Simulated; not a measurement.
Species: CsI, charge 0, singlet. CsI (SMILES [I][Cs]).
B3LYP-D3(BJ)/def2-TZVP minimum from the program:
```
Cs
I 1 3.3768
```

Quantity: atomisation energy (electronic, to ground-state atoms), in kcal/mol. Radicals and triplets start from unrestricted determinants; spin-orbit coupling is neglected. Cores are frozen in correlated methods (noble-gas shells, and filled d and f shells in the p block). Past Kr the def2 sets carry scalar-relativistic core potentials. CBS(X,Y): correlation extrapolated as X^-3, Hartree-Fock from the larger set. A bracket is a step between two methods taken in the basis named. For partners of very few electrons the exact lower level stands in for a higher one. Spin-orbit terms, left out, reach several kcal/mol for Br and I, and more for heavier atoms.

CCSD(T)/CBS(def2-TZVPP,def2-QZVPP) + [CCSDT(Q) - CCSD(T)]/def2-QZVPP + [CCSDTQ - CCSDT(Q)]/def2-SVP gives 88.2 kcal/mol.

**Question.** How far off this value is PBE/def2-TZVPD, in which direction, and how far these levels: r2SCAN/def2-TZVPD, B3LYP/def2-TZVPD, PBE0/def2-TZVPD, wB97M-V/def2-TZVPD, B2PLYP/def2-TZVPD, CCSD(T)/CBS(def2-TZVPP,def2-QZVPP)?

**Answer.** PBE gives 81.5 kcal/mol, 6.7 kcal/mol below it. Differences of the others: r2SCAN/def2-TZVPD -3.2; B3LYP/def2-TZVPD -8.7; PBE0/def2-TZVPD -5.7; wB97M-V/def2-TZVPD -3.9; B2PLYP/def2-TZVPD -7.1; CCSD(T)/CBS(def2-TZVPP,def2-QZVPP) 0.0 kcal/mol.
